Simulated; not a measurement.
Consider the ligand exchange at a B–C bond: `O=CB(O)O` + `C=CCO` → `C=CCOB(O)O` + `C=O`.

Computed with an electronic-structure code on PBE0-D4/def2-TZVP structures; ΔE is electronic, products minus reactants. CBS: MP2 limit from def2 TZ/QZ plus the TZ coupled-cluster correction, frozen cores. This one scheme is used for every species. DFT in def2-TZVPP. B3LYP here is the variant with VWN-RPA as its local correlation; programs differ in this. Each species was taken in one conformer, which may not be the lowest.

```
             level  ΔE (kJ/mol)  difference from CCSD(T)/CBS
         r2SCAN-D4       -111.4                          0.9
           PBE0-D4       -107.5                          4.8
          B3LYP-D4       -112.6                         -0.3
           ωB97X-V       -110.8                          1.5
           ωB97M-V       -111.4                          0.9
               PBE        -98.5                         13.8
              PBE0       -105.9                          6.4
             B3LYP       -110.4                          1.9
     HF/def2-TZVPP       -129.1                        -16.8
    MP2/def2-TZVPP       -115.4                         -3.1
   CCSD/def2-TZVPP       -116.5                         -4.2
CCSD(T)/def2-TZVPP       -114.1                         -1.8
     HF/def2-QZVPP       -129.6                        -17.3
SCS-MP2/def2-QZVPP       -115.5                         -3.2
     MP2/CBS(def2)       -113.7                         -1.4
    CCSD/CBS(def2)       -114.7                         -2.4
       CCSD(T)/CBS       -112.3                            0
```

Largest T1 diagnostic among the species: 0.015.

In def2-TZVPP, CCSD(T) changes the Hartree–Fock value by +15.0 kJ/mol (the triples alone add +2.4 kJ/mol) and MP2 changes it by +13.7 kJ/mol. From PBE to PBE0 (25 % exact exchange), in def2-TZVPP and without D4, ΔE moves by −7.5 kJ/mol.

CCSD(T)/CBS has its own doubt, a few kJ/mol and more with outer-core shells, so smaller differences from it don't rank the levels.

Wall times of runs on species here (4 to 14 atoms): PBE0-D4/def2-TZVPP single point (4 runs), 0.35 to 1.9 s each on 2 to 4 threads, plus one NVIDIA H100 GPU for one of the runs; wB97X-V/def2-TZVPP single point (4 runs), 0.95 to 4.1 s each on 2 to 4 threads, plus one NVIDIA H100 GPU for one of the runs; MP2/def2-QZVPP single point (3 runs), 4.1 to 18 s each on 2 to 4 threads, plus one NVIDIA H100 GPU for one of the runs; PBE0-D4/def2-TZVP vibrational analysis (3 runs), 4 to 63 s each on 2 to 4 threads. They ran on various AMD EPYC, Arm Neoverse and Intel Xeon processors (where recorded). Some hosts and some GPUs were shared, and the program was a development build.
